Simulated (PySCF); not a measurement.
NQR parameters of `N(/[H])=[CH]\[GeH3]`, CH₅GeN

Mapped SMILES: `[H]/[N:1]=[CH:2]/[GeH3:3]`; H(Xn) means a hydrogen on atom n.

Method: field gradients with picture change at PBE0/pcJ-1 (dyall-v2z on Ge), spin–orbit X2C-1e with SNSO screening, gas phase, Gaussian nuclear model, PBE0-D3(BJ)/def2-SVP geometry; PySCF 2.14.0.

Quadrupole moments (barn): 73Ge -0.196, 14N 0.02044.

(1) Give Vzz, the asymmetry η and eQq/h.

(2) What do the heavy atoms' gradients become without picture change, and without relativity?

Results:

(1) 
```csv
nucleus,atoms,Vzz (au),η,eQq/h (MHz)
73Ge,Ge3,0.234,0.92,-10.77
14N,N1,-1.036,0.51,-4.98
```

(2) 
| atoms | with picture change | without | non-relativistic |
| --- | --- | --- | --- |
| Ge3 | 0.234 | 0.241 | 0.225 |

Vzz in au. Without picture change the untransformed operator acts on decoupled orbitals, whose amplitude near the nucleus is too large.

Of two timed runs behind this (PBE0/pcJ-1 Ge:dyall-v2z NMR shielding; inputs of 8 atoms), the shorter took 15 s of wall time and the longer 47 s, on one thread of Arm Neoverse V1. The hosts were shared with other jobs.
